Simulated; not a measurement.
Consider the redistribution: `C#[C][Al]([NH2])[F]` + `[F][Al]([Cl])[Br]` → `C#[C][Al]([F])[Cl]` + `[NH2][Al]([F])[Br]`.

Isolated molecules relaxed with PBE0-D4/def2-TZVP; ΔE leaves out vibrations. CCSD(T)/CBS adds triple-zeta CCSD(T) − MP2 to the extrapolated MP2 energy (def2 sets, frozen cores). DFT in def2-TZVPP. HSE06 is defined as in plane-wave codes. For Br outer-core shells are correlated without core-valence functions, which leaves a few kJ/mol of doubt a bond. Scalar relativity is left out up to krypton. Each species was taken in one conformer, which may not be the lowest.

```json
{"level": "r2SCAN-D4", "ΔE (kcal/mol)": "-1.1", "difference from CCSD(T)/CBS": "-0.2"}
{"level": "B97M-V", "ΔE (kcal/mol)": "-1.0", "difference from CCSD(T)/CBS": "-0.1"}
{"level": "PBE0-D4", "ΔE (kcal/mol)": "-1.0", "difference from CCSD(T)/CBS": "-0.1"}
{"level": "r2SCAN0-D4", "ΔE (kcal/mol)": "-1.1", "difference from CCSD(T)/CBS": "-0.2"}
{"level": "PBE-QIDH", "ΔE (kcal/mol)": "-1.2", "difference from CCSD(T)/CBS": "-0.3"}
{"level": "r2SCAN", "ΔE (kcal/mol)": "-1.1", "difference from CCSD(T)/CBS": "-0.2"}
{"level": "r2SCANh", "ΔE (kcal/mol)": "-1.1", "difference from CCSD(T)/CBS": "-0.2"}
{"level": "HSE06", "ΔE (kcal/mol)": "-1.0", "difference from CCSD(T)/CBS": "-0.1"}
{"level": "MP2/def2-TZVPP", "ΔE (kcal/mol)": "-1.2", "difference from CCSD(T)/CBS": "-0.3"}
{"level": "CCSD(T)/def2-TZVPP", "ΔE (kcal/mol)": "-1.1", "difference from CCSD(T)/CBS": "-0.2"}
{"level": "CCSD(T)/CBS", "ΔE (kcal/mol)": "-0.9", "difference from CCSD(T)/CBS": "0"}
```

Largest T1 diagnostic among the species: 0.013.

Leaving LDA and LC-ωPBE aside and taking each functional with its dispersion term where it has one, the values, not all of them listed here, spread over 0.4 kcal/mol, from PBE-QIDH to revPBE-D4.

CCSD(T)/CBS has its own doubt, a few kJ/mol and more with outer-core shells, so smaller differences from it don't rank the levels.

Wall-clock times of runs on species here (4 to 8 atoms): revPBE-D4/def2-TZVPP single point (4 runs), 1.3 to 2 s each; PBE0-D4/def2-TZVPP single point (4 runs), 2 to 3.1 s each; r2SCAN-D4/def2-TZVPP single point (4 runs), 3.1 to 5.5 s each; r2SCAN0-D4/def2-TZVPP single point (4 runs), 3.4 to 6 s each; PBE0-D4/def2-TZVP relaxation (4 runs), 13 to 30 s each; PBE0-D4/def2-TZVP vibrational analysis (4 runs), 45 s to 2.2 min each. They ran on 2 threads of Arm Neoverse V2 (where recorded). Some hosts were shared, and the program was a development build.
